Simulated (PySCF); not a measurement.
Geometry (Å), X unknown:
```json
{"atom": "X1", "x": "-0.14", "y": "0.15", "z": "-0.71"}
{"atom": "C2", "x": "-0.11", "y": "0.13", "z": "1.49"}
{"atom": "C3", "x": "0.61", "y": "-0.65", "z": "2.30"}
{"atom": "H4", "x": "-0.78", "y": "0.84", "z": "1.99"}
{"atom": "H5", "x": "1.32", "y": "-1.41", "z": "1.94"}
{"atom": "H6", "x": "0.54", "y": "-0.56", "z": "3.39"}
{"atom": "C7", "x": "-0.15", "y": "0.15", "z": "-2.68"}
{"atom": "O8", "x": "-0.15", "y": "0.15", "z": "-3.82"}
{"atom": "C9", "x": "1.83", "y": "0.19", "z": "-0.54"}
{"atom": "O10", "x": "2.96", "y": "0.21", "z": "-0.39"}
{"atom": "C11", "x": "-2.12", "y": "0.10", "z": "-0.54"}
{"atom": "O12", "x": "-3.25", "y": "0.07", "z": "-0.40"}
{"atom": "C13", "x": "-0.18", "y": "2.13", "z": "-0.56"}
{"atom": "O14", "x": "-0.20", "y": "3.26", "z": "-0.43"}
{"atom": "C15", "x": "-0.12", "y": "-1.83", "z": "-0.55"}
{"atom": "O16", "x": "-0.09", "y": "-2.96", "z": "-0.41"}
```

Total charge 0, multiplicity 1, PBE0-D3(BJ)/def2-SVP geometry.

GIAO shieldings of the other atoms, PBE0, x2c-TZVPall-2c with free s on X and pcSseg-1 elsewhere, two-component X2C with screened spin–orbit coupling, gas phase (PySCF).

```csv
atoms,spin-free (ppm),with spin–orbit (ppm)
O8,-88.5,-87.9
O10/O12/O14/O16,-89.5,-88.4
C2,34.2,41.3
C3,39.9,39.9
C7,-31.5,-23.3
C9/C11/C13/C15,-33.8,-26.2
H4,24.73,24.50
H5/H6,25.04,24.88
```

The difference holds spin–orbit coupling.

What is X, and roughly what is its own shielding with spin–orbit coupling?

Results:

X is technetium (Tc); σ = 1142 ppm at X1. The compound is SMILES C=[CH][Tc](<-[C-]#[O+])(<-[C-]#[O+])(<-[C-]#[O+])(<-[C-]#[O+])<-[C-]#[O+], C7H3O5Tc.

Run times: of two timed runs behind this (inputs of 16 atoms), the shorter took 3.5 min of wall time and the longer 14 min, on one thread of Arm Neoverse V2. The hosts were shared, so the times are rough.
